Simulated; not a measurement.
Species: Fr54+. Configuration: [Ar] 3d10 4s2 4p3. All-electron calculation, Dirac Kohn-Sham, relativistic LDA (MacDonald-Vosko exchange, VWN5 correlation), spin-unpolarised, spherical densities, finite nucleus; open shells fill j = l - 1/2 first; Fermi nuclear charge, rms radius 5.6951 fm. Program: a radial shooting solver on a logarithmic mesh with Libxc functionals.

Spin-orbit splittings of the eigenvalues, e(l+1/2) - e(l-1/2), with zeta = 2 splitting/(2l+1) and mean radii in bohr:

2p: occ. 6; splitting (eV) 2874; zeta (eV) 1916; <r> j=l-1/2 0.05026; <r> j=l+1/2 0.05971
3p: occ. 6; splitting (eV) 679.2; zeta (eV) 452.8; <r> j=l-1/2 0.1484; <r> j=l+1/2 0.1645
3d: occ. 10; splitting (eV) 144.6; zeta (eV) 57.86; <r> j=l-1/2 0.1418; <r> j=l+1/2 0.1466
4p: occ. 3; splitting (eV) 232.1; zeta (eV) 154.7; <r> j=l-1/2 0.3084; <r> j=l+1/2 0.3312

Time and hardware: the calculation behind this took 0.08 s (wall time) on one thread (processor not recorded).
